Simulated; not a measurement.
All-electron atom: Ho IV in [Xe] 4f10. All-electron calculation, Dirac Kohn-Sham, exchange-only LDA, spin-unpolarised, spherical densities, point nucleus; open shells fill j = l - 1/2 first. Program: a radial shooting solver on a logarithmic mesh with Libxc functionals.

Unscreened Slater integrals over Kohn-Sham orbitals (hartree). Large and small components are both included. Empty in this configuration: 5d3/2.

| integral | value |
|---|---|
| F0(4f7/2,4f7/2) | 1.1757 |
| F2(4f7/2,4f7/2) | 0.55042 |
| F4(4f7/2,4f7/2) | 0.34367 |
| F6(4f7/2,4f7/2) | 0.24677 |
| F0(4f7/2,4f5/2) | 1.1845 |
| F2(4f7/2,4f5/2) | 0.55495 |
| F4(4f7/2,4f5/2) | 0.34658 |
| G2(4f7/2,4f5/2) | 0.55352 |
| G4(4f7/2,4f5/2) | 0.34574 |
| G6(4f7/2,4f5/2) | 0.24829 |
| F0(4f7/2,5p3/2) | 0.72762 |
| F2(4f7/2,5p3/2) | 0.24557 |
| G2(4f7/2,5p3/2) | 0.12674 |
| G4(4f7/2,5p3/2) | 0.097805 |
| F0(4f7/2,5p1/2) | 0.76775 |
| G4(4f7/2,5p1/2) | 0.11375 |
| F0(4f7/2,5d3/2) | 0.54793 |
| F2(4f7/2,5d3/2) | 0.13873 |
| G3(4f7/2,5d3/2) | 0.054754 |
| G5(4f7/2,5d3/2) | 0.041317 |
| F0(4f5/2,4f5/2) | 1.1935 |
| F2(4f5/2,4f5/2) | 0.55965 |
| F4(4f5/2,4f5/2) | 0.34962 |
| F0(4f5/2,5p3/2) | 0.72974 |
| F2(4f5/2,5p3/2) | 0.24350 |
| G2(4f5/2,5p3/2) | 0.12346 |
| G4(4f5/2,5p3/2) | 0.095666 |
| F0(4f5/2,5p1/2) | 0.77021 |
| G2(4f5/2,5p1/2) | 0.14586 |
| F0(4f5/2,5d3/2) | 0.54889 |
| F2(4f5/2,5d3/2) | 0.13683 |
| G1(4f5/2,5d3/2) | 0.066778 |
| G3(4f5/2,5d3/2) | 0.053089 |
| F0(5p3/2,5p3/2) | 0.60440 |
| F2(5p3/2,5p3/2) | 0.32567 |
| F0(5p3/2,5p1/2) | 0.62360 |
| G2(5p3/2,5p1/2) | 0.33168 |
| F0(5p3/2,5d3/2) | 0.49400 |
| F2(5p3/2,5d3/2) | 0.24202 |
| G1(5p3/2,5d3/2) | 0.28896 |
| G3(5p3/2,5d3/2) | 0.17795 |
| F0(5p1/2,5p1/2) | 0.64544 |
| F0(5p1/2,5d3/2) | 0.50318 |
| G1(5p1/2,5d3/2) | 0.26948 |
| F0(5d3/2,5d3/2) | 0.43099 |
| F2(5d3/2,5d3/2) | 0.22594 |

Time and hardware: the calculation behind this took 0.24 s of wall time on one thread (processor not recorded).
